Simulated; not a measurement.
Q: Predict a relaxed structure of Si(tBu)H3 (C4H12Si), charge 0, singlet, at r2SCAN-D4/def2-SVP.

A: 
```xyz
17

C    -0.0738    0.0150   -0.0782
C    -0.7262   -1.3323   -0.4234
C     0.6195    0.5899   -1.3228
C    -1.1445    0.9977    0.4197
Si    1.2222   -0.2494    1.2957
H    -1.4846   -1.1968   -1.2165
H     0.0115   -2.0635   -0.7938
H    -1.2359   -1.7780    0.4472
H     1.3969   -0.0889   -1.7116
H     1.0938    1.5639   -1.1164
H    -0.1177    0.7460   -2.1320
H    -0.7139    1.9796    0.6782
H    -1.6720    0.6152    1.3094
H    -1.9027    1.1665   -0.3673
H     1.8792    1.0490    1.6481
H     2.2765   -1.2093    0.8388
H     0.5718   -0.8045    2.5248
```
Point group C3v (tolerance 0.1 Å). This is one stationary point.

Another isomer (singlet) lies 1.45 eV lower at PBE0-D4/def2-TZVP; other spin states weren't run for this one.

Run time: the r2SCAN-D4/def2-SVP relaxation behind this (17 atoms in its input) took 11 s of wall time on 4 threads of Arm Neoverse V2. The host was shared with other jobs. The program was a development build.
